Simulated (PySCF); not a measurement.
Predicted microwave data (PBE0-D3(BJ)/def2-SVP geometry optimisation, gas phase (PySCF)) for one isomer of C9H8ClN:

| Quantity | Value |
| --- | --- |
| Rotational constants | A = 1516, B = 590.6, C = 425.0 MHz |
| Dipole components | \|μa\| = 0.76 D, \|μb\| = 0.40 D, \|μc\| = 0.00 D |
| Inertial defect | 0.00 u·Å² |
| κ | -0.70 |

Problem. Which structure is it? (One computed conformer of each.)
A. `[CH2:1]=[C:2]([Cl:3])/[CH:4]=[N:5]/[c:6]1[cH:7][cH:8][cH:9][cH:10][cH:11]1` with C1–C2–C4–N5 -179°, C4–N5–C6–C7 39°
B. `[CH2:1]=[CH:2]/[N:3]=[CH:4]\[c:5]1[cH:6][cH:7][cH:8][cH:9][c:10]1[Cl:11]` with C1–C2–N3–C4 -64°, N3–C4–C5–C6 -35°
C. `[CH2:1]=[CH:2]/[N:3]=[CH:4]/[c:5]1[cH:6][cH:7][cH:8][cH:9][c:10]1[Cl:11]` with C1–C2–N3–C4 180°, N3–C4–C5–C6 0°
D. `Cn1ccc2c(Cl)cccc21`
E. `Cn1ccc2cccc(Cl)c21`

Solution. C. It is C=C/N=C/c1ccccc1Cl, an asymmetric top, point group Cs. The candidates at the same level (rigid rotor, commonest isotopes):

```
              SMILES  A (MHz)  B (MHz)  C (MHz)  μa (D)  μb (D)  μc (D)  Δ (u·Å²)  point group                        rotor
  C=C/N=C\c1ccccc1Cl     1295    793.4    549.3    1.26    2.55    0.03   -107.26           C1               asymmetric top
  Cn1ccc2cccc(Cl)c21     1283     1113    598.2    0.75    1.78    0.00     -3.20           Cs               asymmetric top
  C=C/N=C/c1ccccc1Cl     1516    590.6    425.0    0.76    0.40    0.00      0.00           Cs               asymmetric top
C=C(Cl)/C=N/c1ccccc1     2775    420.9    377.9    0.52    2.32    0.81    -45.44           C1  near-prolate asymmetric top
  Cn1ccc2c(Cl)cccc21     1821    766.5    541.3    3.92    0.37    0.00     -3.22           Cs               asymmetric top
```

`C=C/N=C\c1ccccc1Cl` has B 34 % too high; `Cn1ccc2cccc(Cl)c21` has B 88 % too high; `C=C(Cl)/C=N/c1ccccc1` has A 83 % too high; `Cn1ccc2c(Cl)cccc21` has B 30 % too high. In the right answer the mirror of this Cs structure is the ab plane, so μc vanishes by symmetry (the 0.01 D computed is a residue). No structure here is proved a minimum.

Time and hardware: 5 timed runs behind this (PBE0-D3(BJ)/def2-SVP geometry optimisation; inputs of 19 atoms) took 2.5 to 6.1 min of wall time each (median 3.6 min), on one thread of Arm Neoverse V1 (where recorded). Some hosts were shared with other jobs, which can slow a run.
